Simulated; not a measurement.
All-electron atom: the platinum ion Pt+ in [Xe] 4f14 5d8 6d1 (not the ground configuration).

Calculated with a radial shooting solver on a logarithmic mesh with Libxc functionals: scalar-relativistic Kohn-Sham, Wu-Cohen GGA, spin-polarised, spherical densities, point nucleus; open shells are filled with parallel spins first (spin-orbit coupling, left out, can overturn this in heavy ions).

Energy parts (eV):
part                       energy
total                  -501000.88
kinetic                 558888.46
electron-nucleus      -1243988.04
Hartree                 193689.13
exchange-correlation     -9590.44

Orbitals (lengths in bohr, moments of r in powers of bohr; r(90%) holds 90 % of the orbital's charge):
orbital  occ.  eigenvalue (eV)      <r>  r(90%)   <1/r>       <r^4>
1s up       1        -78448.59  0.01715  0.0313   94.01   4.515e-07
1s down     1        -78448.59  0.01715  0.0313   94.01   4.515e-07
2s up       1        -13794.17  0.07235   0.112   22.03  0.00006653
2s down     1        -13794.03  0.07235   0.112   22.03  0.00006653
2p up       3        -11956.59  0.06523   0.106   19.66  0.00005365
2p down     3        -11956.48  0.06523   0.106   19.66  0.00005364
3s up       1        -3252.195   0.1871   0.274   8.163    0.002414
3s down     1        -3252.141   0.1871   0.274   8.163    0.002414
3p up       3        -2717.164   0.1882   0.281   7.464    0.002642
3p down     3        -2717.105   0.1882   0.281   7.464    0.002642
3d up       5        -2137.033   0.1704   0.264   7.031    0.002032
3d down     5        -2136.934   0.1705   0.264   7.031    0.002032
4s up       1        -711.2311   0.4151   0.595   3.493     0.05463
4s down     1        -711.0918   0.4151   0.595   3.493     0.05463
4p up       3        -535.7804   0.4420   0.641   3.157     0.07306
4p down     3        -535.6475   0.4419   0.641   3.157     0.07302
4d up       5        -322.7826   0.4683   0.699   2.826      0.1024
4d down     5        -322.6279   0.4682   0.699   2.826      0.1022
4f up       7         -86.1529   0.5165   0.834   2.389      0.2226
4f down     7         -85.9252   0.5156   0.832   2.391      0.2196
5s up       1        -118.2030   0.9521    1.36   1.418       1.507
5s down     1        -117.2359   0.9499    1.36   1.422       1.494
5p up       3         -72.3545    1.101    1.60   1.202       2.847
5p down     3         -71.1630    1.098    1.60   1.206       2.826
5d up       5         -21.4969    1.557    2.39  0.8377       14.35
5d down     3         -20.1452    1.564    2.41  0.8363       14.91
5f up       0          -2.0812    8.203    12.1  0.1402        8954
6s up       0         -17.7282    2.502    3.64  0.5092       76.24
6s down     0         -16.7181    2.534    3.70  0.5020       80.11
6p up       0         -10.0967    3.359    5.03  0.3769       265.7
6p down     0          -9.3211    3.356    4.96  0.3735       250.6
6d up       1          -4.2334    5.971    8.61  0.2032        2349

The highest occupied level is 6d up at -4.233 eV. The configuration is held as typed, so some empty levels lie below it. The density falls to 0.001 e/bohr^3 at r = 4.10 bohr. Spin moment in Bohr magnetons: 3.

Cost: the calculation behind this took 0.31 s of wall time on one thread (processor not recorded).
